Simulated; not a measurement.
Cf6+, configuration [Rn] 5f6.

Calculated with a radial shooting solver on a logarithmic mesh with Libxc functionals: scalar-relativistic Kohn-Sham, PBE, spin-unpolarised, spherical densities, finite nucleus; Fermi nuclear charge, rms radius 5.84 fm (estimated from 0.836 A^(1/3) + 0.57 fm).

Energy parts (eV):
total: -895388.73
kinetic: 1082400.80
electron-nucleus: -2285747.44
Hartree: 322283.83
exchange-correlation: -14325.92

Orbitals (lengths in bohr, moments of r in powers of bohr):
1s: occ. 2; eigenvalue (eV) -135573.0; <r> 0.01240
2s: occ. 2; eigenvalue (eV) -26055.62; <r> 0.05199
2p: occ. 6; eigenvalue (eV) -21155.84; <r> 0.04936
3s: occ. 2; eigenvalue (eV) -6776.370; <r> 0.1343
3p: occ. 6; eigenvalue (eV) -5435.728; <r> 0.1400
3d: occ. 10; eigenvalue (eV) -4381.739; <r> 0.1278
4s: occ. 2; eigenvalue (eV) -1853.250; <r> 0.2889
4p: occ. 6; eigenvalue (eV) -1416.241; <r> 0.3139
4d: occ. 10; eigenvalue (eV) -1014.916; <r> 0.3246
4f: occ. 14; eigenvalue (eV) -604.0892; <r> 0.3154
5s: occ. 2; eigenvalue (eV) -489.1188; <r> 0.5882
5p: occ. 6; eigenvalue (eV) -349.3172; <r> 0.6639
5d: occ. 10; eigenvalue (eV) -212.2499; <r> 0.7629
5f: occ. 6; eigenvalue (eV) -84.7792; <r> 1.012
6s: occ. 2; eigenvalue (eV) -133.4410; <r> 1.234
6p: occ. 6; eigenvalue (eV) -96.1353; <r> 1.469

The highest occupied level is 5f at -84.779 eV. For comparison, the ionisation energy in NIST's Atomic Spectra Database is 91 eV (theoretical). In exact Kohn-Sham theory the highest level is minus the ionisation energy, but local and semilocal functionals leave it too shallow, through self-interaction and a potential that decays too fast; potentials with the right tail come closer. Summed over all electrons, <r^2> = 39.41 bohr^2, which gives a Langevin (diamagnetic) susceptibility term of -31.2 x 10^-6 cm^3/mol. The electron density at the nucleus is 1.149e+07 e/bohr^3 (large components only). The density falls to 0.001 e/bohr^3 at r = 2.99 bohr.

Beside tabulated values, note that spin-unpolarised runs miss the spin-polarisation part of the exchange energy of open shells, and scalar-relativistic runs lack spin-orbit coupling.

Time and hardware: the calculation behind this took 0.23 s (wall time) on one thread (processor not recorded).
